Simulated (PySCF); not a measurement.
PySCF input file for C3H9FSi, SMILES CCC[SiH2]F, PBE/def2-TZVP. Coordinates come from a PBE-D3(BJ)/def2-SVP optimisation. One conformer was computed; it need not be the lowest.

```python
import numpy as np
from pyscf import gto, scf, dft, lo
from pyscf.data import radii
from pyscf.prop.polarizability import rks as pol

mol = gto.M(
    atom='''
    Si    0.98823121   -0.46243004    0.03675873
    F     2.44544212    0.10513762   -0.47628396
    C    -0.30345762    0.88087453   -0.24491524
    C    -1.62934793    0.67967283    0.51154165
    C    -2.38208581   -0.59413041    0.11758685
    H     0.71064630   -1.72130698   -0.73590633
    H     1.10587283   -0.77819538    1.50375109
    H     0.17514994    1.83808701    0.05813169
    H    -0.48677514    0.96564224   -1.33917742
    H    -2.28436207    1.56125887    0.34034736
    H    -1.42910644    0.66598904    1.60572648
    H    -1.80148019   -1.51063030    0.35674608
    H    -3.35147473   -0.67418050    0.64912889
    H    -2.59333857   -0.61738388   -0.97209406
    ''',
    basis='def2-TZVP',
    charge=0,
    spin=0,
    max_memory=1600,
    verbose=4,
)
mf = dft.RKS(mol, xc='pbe').density_fit(auxbasis='def2-universal-jkfit')
mf.grids.level = 3
mf.conv_tol = 1e-10
mf.max_cycle = 100
mf.kernel()
mf.analyze()

dm = mf.make_rdm1()
dma, dmb = (dm[0], dm[1]) if dm.ndim == 3 else (dm / 2, dm / 2)
S, Zs, sl = mol.intor('int1e_ovlp'), mol.atom_charges(), mol.aoslice_by_atom()[:, 2:]
def atom_sum(d, blocks=sl):
    return np.array([d[p0:p1].sum() for p0, p1 in blocks])
pop = {'Mulliken': (atom_sum(np.diag(dma @ S)), atom_sum(np.diag(dmb @ S)))}
for name, c in (('lowdin', lo.orth_ao(mol, 'lowdin', pre_orth_ao=None)), ('meta_lowdin', lo.orth_ao(mol, 'meta_lowdin'))):
    c = S @ c
    pop[name] = (atom_sum(np.diag(c.T @ dma @ c)), atom_sum(np.diag(c.T @ dmb @ c)))
orbo = mf.mo_coeff[:, mf.mo_occ > 0]
c = S @ lo.vec_lowdin(lo.iao.iao(mol, orbo), S)
ref = lo.iao.reference_mol(mol).aoslice_by_atom()[:, 2:]
pop['IAO'] = (atom_sum(np.diag(c.T @ dma @ c), ref), atom_sum(np.diag(c.T @ dmb @ c), ref))
for name, (a, b) in pop.items():
    print(name, 'charges', (Zs - a - b).round(4), 'spin', (a - b).round(4))
PS, RS = (dma + dmb) @ S, (dma - dmb) @ S
mayer = np.array([[(PS[a:b, c:d] * PS[c:d, a:b].T + RS[a:b, c:d] * RS[c:d, a:b].T).sum() for c, d in sl] for a, b in sl])
c = S @ lo.orth_ao(mol, 'lowdin', pre_orth_ao=None)
wa, wb = c.T @ dma @ c, c.T @ dmb @ c
wiberg = np.array([[2 * (wa[a:b, e:f]**2 + wb[a:b, e:f]**2).sum() for e, f in sl] for a, b in sl])
for i in range(mol.natm):
    for j in range(i):
        if max(mayer[i, j], wiberg[i, j]) > 0.1:
            print(f'bond order {mol.atom_symbol(j)}{j + 1}-{mol.atom_symbol(i)}{i + 1}: Mayer {mayer[i, j]:.3f}, Wiberg (Lowdin) {wiberg[i, j]:.3f}')
# multipoles about the centre of nuclear charge
Zn = np.array([gto.charge(mol.atom_pure_symbol(i)) for i in range(mol.natm)])
O = Zn @ mol.atom_coords() / Zn.sum()
R = mol.atom_coords() - O
with mol.with_common_orig(O):
    r, rr = mol.intor('int1e_r'), mol.intor('int1e_rr').reshape(3, 3, mol.nao, mol.nao)
dip = (Zs @ R - np.einsum('xij,ij->x', r, dma + dmb)) * 2.541746473
q2 = np.einsum('a,ax,ay->xy', Zs, R, R) - np.einsum('xyij,ij->xy', rr, dma + dmb)
quad = (1.5 * q2 - 0.5 * np.trace(q2) * np.eye(3)) * 1.3450342
print('dipole / D', dip.round(4), 'traceless quadrupole (Buckingham) / D A', quad.round(4))
# charges fitted to the electrostatic potential on shells of 1.4 to 2.0 van der Waals radii
rv = radii.VDW[Zn]
leb = dft.LebedevGrid.MakeAngularGrid(50)[:, :3]
pts = np.vstack([p for s in (1.4, 1.6, 1.8, 2.0) for i in range(mol.natm) for p in [mol.atom_coord(i) + s * rv[i] * leb]
                 for p in [p[(np.linalg.norm(p[:, None] - mol.atom_coords(), axis=2) >= s * rv - 1e-6).all(1)]]])
A = 1 / np.linalg.norm(pts[:, None] - mol.atom_coords(), axis=2)
V = A @ Zs - np.hstack([np.einsum('gij,ij->g', mol.intor('int1e_grids', grids=p), dma + dmb) for p in np.array_split(pts, 40)])
n = mol.natm
esp = np.linalg.solve(np.block([[A.T @ A, np.ones((n, 1))], [np.ones((1, n)), np.zeros((1, 1))]]), np.r_[A.T @ V, mol.charge])[:n]
print('ESP charges', esp.round(4))
p = pol.Polarizability(mf)
p.max_cycle_cphf = 60
try:
    alpha = p.polarizability()
except RuntimeError as err:
    print('polarisability failed:', err)
```

Program output:

```
PySCF version 2.14.0

[INPUT] verbose = 4
[INPUT] num. atoms = 14
[INPUT] num. electrons = 50
[INPUT] charge = 0
[INPUT] spin (= nelec alpha-beta = 2S) = 0
[INPUT] symmetry False subgroup None
[INPUT] Mole.unit = angstrom
[INPUT] Symbol           X                Y                Z      unit          X                Y                Z       unit  Magmom
[INPUT]  1 Si     0.988231210000  -0.462430040000   0.036758730000 AA    1.867486334648  -0.873866127372   0.069463932387 Bohr   0.0
[INPUT]  2 F      2.445442120000   0.105137620000  -0.476283960000 AA    4.621215860276   0.198681307189  -0.900046241923 Bohr   0.0
[INPUT]  3 C     -0.303457620000   0.880874530000  -0.244915240000 AA   -0.573451792212   1.664611611805  -0.462822727332 Bohr   0.0
[INPUT]  4 C     -1.629347930000   0.679672830000   0.511541650000 AA   -3.079021349327   1.284395503008   0.966673619808 Bohr   0.0
[INPUT]  5 C     -2.382085810000  -0.594130410000   0.117586850000 AA   -4.501489786113  -1.122743757176   0.222206942350 Bohr   0.0
[INPUT]  6 H      0.710646300000  -1.721306980000  -0.735906330000 AA    1.342926878436  -3.252798768502  -1.390661417034 Bohr   0.0
[INPUT]  7 H      1.105872830000  -0.778195380000   1.503751090000 AA    2.089796777298  -1.470576139602   2.841677719616 Bohr   0.0
[INPUT]  8 H      0.175149940000   1.838087010000   0.058131690000 AA    0.330985417334   3.473481042021   0.109852973258 Bohr   0.0
[INPUT]  9 H     -0.486775140000   0.965642240000  -1.339177420000 AA   -0.919871698847   1.824799367912  -2.530678556002 Bohr   0.0
[INPUT] 10 H     -2.284362070000   1.561258870000   0.340347360000 AA   -4.316818681645   2.950351673848   0.643163297619 Bohr   0.0
[INPUT] 11 H     -1.429106440000   0.665989040000   1.605726480000 AA   -2.700619774452   1.258536887562   3.034383278162 Bohr   0.0
[INPUT] 12 H     -1.801480190000  -1.510630300000   0.356746080000 AA   -3.404304177929  -2.854677542470   0.674152387212 Bohr   0.0
[INPUT] 13 H     -3.351474730000  -0.674180500000   0.649128890000 AA   -6.333369353101  -1.274016503522   1.226675821643 Bohr   0.0
[INPUT] 14 H     -2.593338570000  -0.617383880000  -0.972094060000 AA   -4.900699645571  -1.166686446921  -1.836991540717 Bohr   0.0

nuclear repulsion = 236.129207819832
number of shells = 93
number of NR pGTOs = 319
number of NR cGTOs = 215
basis = def2-TZVP
ecp = {}


[settings echo left out]
init E= -508.715912687373
  HOMO = -0.332443420221039  LUMO = -0.0623835163570103  gap/eV = 7.34870
cycle= 1 E= -508.69081692915  delta_E= 0.0251  |g|= 0.762  |ddm|= 2.62
  HOMO = -0.174353840504604  LUMO = 0.000638894245287943  gap/eV = 4.76179
cycle= 2 E= -508.370705531732  delta_E= 0.32  |g|= 1.53  |ddm|= 1.87
  HOMO = -0.253973208956002  LUMO = -0.0217270357747569  gap/eV = 6.31974
cycle= 3 E= -508.803949238454  delta_E= -0.433  |g|= 0.18  |ddm|= 1.39
  HOMO = -0.26643121716899  LUMO = -0.0257119901763058  gap/eV = 6.55030
cycle= 4 E= -508.809386543626  delta_E= -0.00544  |g|= 0.0745  |ddm|= 0.165
  HOMO = -0.262858975317836  LUMO = -0.0253266606270917  gap/eV = 6.46358
cycle= 5 E= -508.810543644251  delta_E= -0.00116  |g|= 0.0139  |ddm|= 0.0598
  HOMO = -0.26378306403936  LUMO = -0.0254880478406146  gap/eV = 6.48434
cycle= 6 E= -508.810587391626  delta_E= -4.37e-05  |g|= 0.00572  |ddm|= 0.0132
  HOMO = -0.263486404996088  LUMO = -0.0253466330861661  gap/eV = 6.48011
cycle= 7 E= -508.810594846998  delta_E= -7.46e-06  |g|= 0.00108  |ddm|= 0.00366
  HOMO = -0.263459834810181  LUMO = -0.0253019165757096  gap/eV = 6.48061
cycle= 8 E= -508.810595077807  delta_E= -2.31e-07  |g|= 0.000277  |ddm|= 0.000974
  HOMO = -0.263470815671968  LUMO = -0.025324667702383  gap/eV = 6.48029
cycle= 9 E= -508.810595098498  delta_E= -2.07e-08  |g|= 6.78e-05  |ddm|= 0.00035
  HOMO = -0.263476165228195  LUMO = -0.0253252016830198  gap/eV = 6.48042
cycle= 10 E= -508.81059509956  delta_E= -1.06e-09  |g|= 2.92e-05  |ddm|= 7.19e-05
  HOMO = -0.263475922927762  LUMO = -0.0253247190724  gap/eV = 6.48042
cycle= 11 E= -508.810595099757  delta_E= -1.96e-10  |g|= 7.58e-06  |ddm|= 2.7e-05
  HOMO = -0.263475612661711  LUMO = -0.0253246324341531  gap/eV = 6.48042
cycle= 12 E= -508.810595099773  delta_E= -1.59e-11  |g|= 7.63e-07  |ddm|= 7.05e-06
  HOMO = -0.263475435103799  LUMO = -0.0253245154761094  gap/eV = 6.48042
Extra cycle  E= -508.810595099771  delta_E= 2.05e-12  |g|= 8.57e-07  |ddm|= 1.6e-06
converged SCF energy = -508.810595099771
**** SCF Summaries ****
Total Energy =                        -508.810595099770580
Nuclear Repulsion Energy =             236.129207819832146
One-electron Energy =                -1169.717993626302814
Two-electron Energy =                  424.778190706700173
Two-electron Coulomb Energy =          475.382664505967341
DFT Exchange-Correlation Energy =      -50.604473799267190
HOMO-LUMO gap [eV] =                     6.480416605007056
**** MO energy ****
MO #1   energy= -65.4281887032653  occ= 2
MO #2   energy= -24.2342747401863  occ= 2
[...]
pop of  1 F 3dz^2         0.00092
pop of  1 F 3dxz          0.00186
pop of  1 F 3dx2-y2       0.00207
pop of  1 F 4dxy          0.00034
pop of  1 F 4dyz          0.00007
pop of  1 F 4dz^2         0.00016
pop of  1 F 4dxz          0.00033
pop of  1 F 4dx2-y2       0.00037
pop of  1 F 4f-3          0.00007
pop of  1 F 4f-2          0.00003
pop of  1 F 4f-1          0.00001
pop of  1 F 4f+0          0.00003
pop of  1 F 4f+1          0.00004
pop of  1 F 4f+2          0.00004
pop of  1 F 4f+3          0.00005
pop of  2 C 1s            1.99985
pop of  2 C 2s            1.06923
pop of  2 C 3s            0.00153
pop of  2 C 4s            0.00233
pop of  2 C 5s            0.00020
pop of  2 C 2px           1.09017
pop of  2 C 2py           1.17042
pop of  2 C 2pz           1.10612
pop of  2 C 3px           0.00149
pop of  2 C 3py           0.00195
pop of  2 C 3pz           0.00175
pop of  2 C 4px           0.00079
pop of  2 C 4py           0.00038
pop of  2 C 4pz           0.00039
pop of  2 C 3dxy          0.00143
pop of  2 C 3dyz          0.00044
pop of  2 C 3dz^2         0.00115
pop of  2 C 3dxz          0.00054
pop of  2 C 3dx2-y2       0.00046
pop of  2 C 4dxy          0.00024
pop of  2 C 4dyz          0.00017
pop of  2 C 4dz^2         0.00030
pop of  2 C 4dxz          0.00025
pop of  2 C 4dx2-y2       0.00047
pop of  2 C 4f-3          0.00016
pop of  2 C 4f-2          0.00008
pop of  2 C 4f-1          0.00004
pop of  2 C 4f+0          0.00079
pop of  2 C 4f+1          0.00025
pop of  2 C 4f+2          0.00004
pop of  2 C 4f+3          0.00061
pop of  3 C 1s            1.99985
pop of  3 C 2s            1.00901
pop of  3 C 3s            0.00188
pop of  3 C 4s            0.00045
pop of  3 C 5s            0.00001
pop of  3 C 2px           1.01761
pop of  3 C 2py           1.05635
pop of  3 C 2pz           1.08399
pop of  3 C 3px           0.00189
pop of  3 C 3py           0.00185
pop of  3 C 3pz           0.00187
pop of  3 C 4px           0.00039
pop of  3 C 4py           0.00039
pop of  3 C 4pz           0.00038
pop of  3 C 3dxy          0.00084
pop of  3 C 3dyz          0.00034
pop of  3 C 3dz^2         0.00096
pop of  3 C 3dxz          0.00059
pop of  3 C 3dx2-y2       0.00059
pop of  3 C 4dxy          0.00032
pop of  3 C 4dyz          0.00006
pop of  3 C 4dz^2         0.00030
pop of  3 C 4dxz          0.00011
pop of  3 C 4dx2-y2       0.00012
pop of  3 C 4f-3          0.00005
pop of  3 C 4f-2          0.00004
pop of  3 C 4f-1          0.00004
pop of  3 C 4f+0          0.00066
pop of  3 C 4f+1          0.00023
pop of  3 C 4f+2          0.00004
pop of  3 C 4f+3          0.00059
pop of  4 C 1s            1.99985
pop of  4 C 2s            1.03951
pop of  4 C 3s            0.00205
pop of  4 C 4s            0.00074
pop of  4 C 5s            0.00002
pop of  4 C 2px           1.10605
pop of  4 C 2py           1.05745
pop of  4 C 2pz           1.12130
pop of  4 C 3px           0.00161
pop of  4 C 3py           0.00214
pop of  4 C 3pz           0.00164
pop of  4 C 4px           0.00038
pop of  4 C 4py           0.00037
pop of  4 C 4pz           0.00023
pop of  4 C 3dxy          0.00092
pop of  4 C 3dyz          0.00021
pop of  4 C 3dz^2         0.00107
pop of  4 C 3dxz          0.00060
pop of  4 C 3dx2-y2       0.00045
pop of  4 C 4dxy          0.00012
pop of  4 C 4dyz          0.00008
pop of  4 C 4dz^2         0.00018
pop of  4 C 4dxz          0.00014
pop of  4 C 4dx2-y2       0.00024
pop of  4 C 4f-3          0.00002
pop of  4 C 4f-2          0.00002
pop of  4 C 4f-1          0.00002
pop of  4 C 4f+0          0.00083
pop of  4 C 4f+1          0.00021
pop of  4 C 4f+2          0.00005
pop of  4 C 4f+3          0.00070
pop of  5 H 1s            1.09817
pop of  5 H 2s            0.00302
pop of  5 H 3s            0.00098
pop of  5 H 2px           0.00024
pop of  5 H 2py           0.00255
pop of  5 H 2pz           0.00124
pop of  6 H 1s            1.10103
pop of  6 H 2s            0.00309
pop of  6 H 3s            0.00102
pop of  6 H 2px           0.00026
pop of  6 H 2py           0.00017
pop of  6 H 2pz           0.00356
pop of  7 H 1s            0.86479
pop of  7 H 2s            0.00392
pop of  7 H 3s            0.00231
pop of  7 H 2px           0.00018
pop of  7 H 2py           0.00047
pop of  7 H 2pz           0.00009
pop of  8 H 1s            0.87242
pop of  8 H 2s            0.00360
pop of  8 H 3s            0.00229
pop of  8 H 2px           0.00010
pop of  8 H 2py           0.00012
pop of  8 H 2pz           0.00051
pop of  9 H 1s            0.88432
pop of  9 H 2s            0.00360
pop of  9 H 3s            0.00231
pop of  9 H 2px           0.00028
pop of  9 H 2py           0.00041
pop of  9 H 2pz           0.00009
pop of  10 H 1s           0.88833
pop of  10 H 2s           0.00347
pop of  10 H 3s           0.00230
pop of  10 H 2px          0.00010
pop of  10 H 2py          0.00009
pop of  10 H 2pz          0.00059
pop of  11 H 1s           0.88551
pop of  11 H 2s           0.00321
pop of  11 H 3s           0.00209
pop of  11 H 2px          0.00014
pop of  11 H 2py          0.00050
pop of  11 H 2pz          0.00009
pop of  12 H 1s           0.87628
pop of  12 H 2s           0.00354
pop of  12 H 3s           0.00224
pop of  12 H 2px          0.00045
pop of  12 H 2py          0.00007
pop of  12 H 2pz          0.00016
pop of  13 H 1s           0.88298
pop of  13 H 2s           0.00333
pop of  13 H 3s           0.00224
pop of  13 H 2px          0.00008
pop of  13 H 2py          0.00007
pop of  13 H 2pz          0.00054
 [note: PySCF takes these on meta-Lowdin orbitals]
 ** Mulliken atomic charges  **
charge of    0Si =      0.87942
charge of    1F =     -0.48880
charge of    2C =     -0.45405
charge of    3C =     -0.18181
charge of    4C =     -0.33921
charge of    5H =     -0.10620
charge of    6H =     -0.10913
charge of    7H =      0.12824
charge of    8H =      0.12095
charge of    9H =      0.10900
charge of   10H =      0.10513
charge of   11H =      0.10845
charge of   12H =      0.11727
charge of   13H =      0.11076
Dipole moment(X, Y, Z, Debye): -1.99527,  0.25239,  0.30117
Mulliken charges [ 0.4274 -0.3056 -0.2935 -0.1743 -0.3672 -0.044  -0.05    0.1272  0.1145
  0.1028  0.1035  0.1207  0.1241  0.1143] spin [0. 0. 0. 0. 0. 0. 0. 0. 0. 0. 0. 0. 0. 0.]
lowdin charges [ 0.1918 -0.0212 -0.4007 -0.3193 -0.3241 -0.0396 -0.0382  0.1528  0.1485
  0.1371  0.1397  0.124   0.1248  0.1246] spin [0. 0. 0. 0. 0. 0. 0. 0. 0. 0. 0. 0. 0. 0.]
meta_lowdin charges [ 0.8794 -0.4888 -0.4541 -0.1818 -0.3392 -0.1062 -0.1091  0.1282  0.121
  0.109   0.1051  0.1084  0.1173  0.1108] spin [0. 0. 0. 0. 0. 0. 0. 0. 0. 0. 0. 0. 0. 0.]
IAO charges [ 1.0334 -0.5233 -0.5637 -0.2427 -0.4207 -0.139  -0.1421  0.1568  0.149
  0.1379  0.1339  0.1352  0.1462  0.1389] spin [0. 0. 0. 0. 0. 0. 0. 0. 0. 0. 0. 0. 0. 0.]
bond order Si1-F2: Mayer 1.090, Wiberg (Lowdin) 1.689
bond order Si1-C3: Mayer 0.996, Wiberg (Lowdin) 1.161
bond order Si1-C4: Mayer 0.036, Wiberg (Lowdin) 0.157
bond order C3-C4: Mayer 0.986, Wiberg (Lowdin) 1.254
bond order C3-C5: Mayer -0.002, Wiberg (Lowdin) 0.144
bond order C4-C5: Mayer 1.011, Wiberg (Lowdin) 1.303
bond order Si1-H6: Mayer 0.923, Wiberg (Lowdin) 0.934
bond order Si1-H7: Mayer 0.921, Wiberg (Lowdin) 0.932
bond order C3-H8: Mayer 0.926, Wiberg (Lowdin) 0.833
bond order C3-H9: Mayer 0.931, Wiberg (Lowdin) 0.838
bond order C4-H10: Mayer 0.943, Wiberg (Lowdin) 0.845
bond order C4-H11: Mayer 0.954, Wiberg (Lowdin) 0.844
bond order C5-H12: Mayer 0.962, Wiberg (Lowdin) 0.897
bond order C5-H13: Mayer 0.963, Wiberg (Lowdin) 0.904
bond order C5-H14: Mayer 0.964, Wiberg (Lowdin) 0.904
dipole / D [-1.9953  0.2524  0.3012] traceless quadrupole (Buckingham) / D A [[-4.5142 -0.907   1.5826]
 [-0.907   2.4374 -0.034 ]
 [ 1.5826 -0.034   2.0768]]
ESP charges [ 0.5427 -0.286  -0.3564  0.1275 -0.3332 -0.1084 -0.1012  0.1057  0.1175
  0.0118  0.0154  0.0811  0.0891  0.0945]
Isotropic polarizability 64.6683478434
Polarizability anisotropy 10.2690594589
```

Self-consistency was reached.

Cost: roughly 80 core-seconds.
